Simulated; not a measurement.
Mulliken charges of CH4BrNSi, SMILES `C=N[SiH2]Br` from ωB97M-V/def2-TZVPP (PBE0-D4/def2-TZVP geometry).

```tsv
atom	x (Å)	y (Å)	z (Å)	charge (e)
C1	-0.183	1.524	0.065	-0.062
N2	-0.415	0.426	0.637	-0.292
Si3	0.239	-1.080	0.077	0.398
Br4	-1.446	-2.356	-0.580	-0.199
H5	0.442	1.636	-0.835	0.096
H6	-0.615	2.451	0.460	0.113
H7	1.154	-0.909	-1.085	-0.036
H8	0.916	-1.751	1.206	-0.018
```

**Question.** By hand: the dipole of these point charges (1 e Å = 4.8032 D).

**Answer.** Σ q r = (0.430, 0.318, -0.055) e Å, of length 0.538 e Å = 2.58 D.

**Question.** How does the dipole of the full density compare? (Best estimate.)

**Answer.** The program gave: (0.309, 0.402, -0.129) e Å, 2.51 D; the point charges give 1.03 times that, at 18° from its direction.

Point charges leave out the atoms' own dipoles, such as those of lone pairs, and Mulliken's split depends on the basis, so the close match here is no proof of good charges.

Wall times of runs on this molecule (8 atoms): PBE0-D4/def2-TZVPP single point, 1.9 s; PBE0-D4/def2-TZVP vibrational analysis, 72 s. They ran on 4 threads of Arm Neoverse V2. The hosts were shared with other jobs. The program was a development build.
